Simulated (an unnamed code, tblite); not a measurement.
Species of one formula, VP$_{2}$H$_{6}$F$_{4}$ (doublet), each relaxed with r2SCAN-D4/def2-SVP in the unnamed code.

The xTB rows come from tblite. Correlated methods freeze 19 core orbitals; core or outer-core shells of V are correlated, in sets that lack core-valence functions.

Other spin states weren't relaxed.

A:

```xyz
13

F     0.017    1.614    2.155
F     0.029    2.680   -0.261
F    -1.670    0.675    0.283
F     1.681    0.632    0.293
P     0.050    0.290   -2.161
P    -0.062   -1.399    1.672
V     0.011    1.099    0.485
H     0.177   -1.053   -2.616
H     1.101    0.834   -2.946
H    -1.027    0.656   -3.012
H     1.012   -1.792    2.515
H    -0.205   -2.639    0.988
H    -1.114   -1.597    2.605
```

B:

```xyz
13

F    -0.8254    1.5350    0.3825
F     0.8095   -1.5357   -0.3761
F     0.9817    0.8963   -1.1727
F    -0.9882   -0.8951    1.1873
P    -1.8511   -0.3842   -1.6980
P     1.8530    0.3847    1.6969
V    -0.0058    0.0003    0.0057
H    -1.9124    0.4802   -2.8188
H    -3.1706   -0.2285   -1.2077
H    -1.9905   -1.6311   -2.3574
H     2.0640    1.6605    2.2771
H     3.1585    0.1282    1.2119
H     1.8772   -0.4107    2.8694
```

Q: Estimate which lies lowest at each level, and how far above it the others are (eV).

A: 
```csv
level,A,B
GFN1-xTB,0.18,0.00
GFN2-xTB,0.22,0.00
HF/STO-3G,0.00,1.11
HF/def2-TZVP,0.00,0.33
PBE-D4/def2-SVP,0.00,0.55
PBE-D4/def2-TZVP,0.00,0.34
r2SCAN-D4/def2-TZVP,0.00,0.31
PBE0-D4/def2-SVP,0.00,0.54
PBE0-D4/def2-TZVP,0.00,0.35
B2PLYP/def2-TZVP,0.00,0.36
PBE-QIDH/def2-TZVP,0.00,0.35
RPA@PBE/def2-TZVP,0.00,0.40
MP2/def2-TZVP,0.00,0.40
```
Point groups (tolerance 0.1 Å): A C2, B not assigned. A and B have the same bonds, so they are conformers or stereoisomers. From def2-SVP to def2-TZVP the PBE0 values move by up to 0.19 eV, so results in the small set are rough.

Time and hardware: timed runs behind this (inputs of 13 atoms), on Arm Neoverse V1. For example: PBE0-D4/def2-SVP single point in the unnamed code (2 runs), 11 to 12 s each on 4 threads; r2SCAN-D4/def2-TZVP single point in the unnamed code (2 runs), 24 to 25 s each on 4 threads; PBE0-D4/def2-TZVP single point in the unnamed code (2 runs), 87 to 89 s each on 4 threads. The hosts were shared, and the unnamed code was a development build.
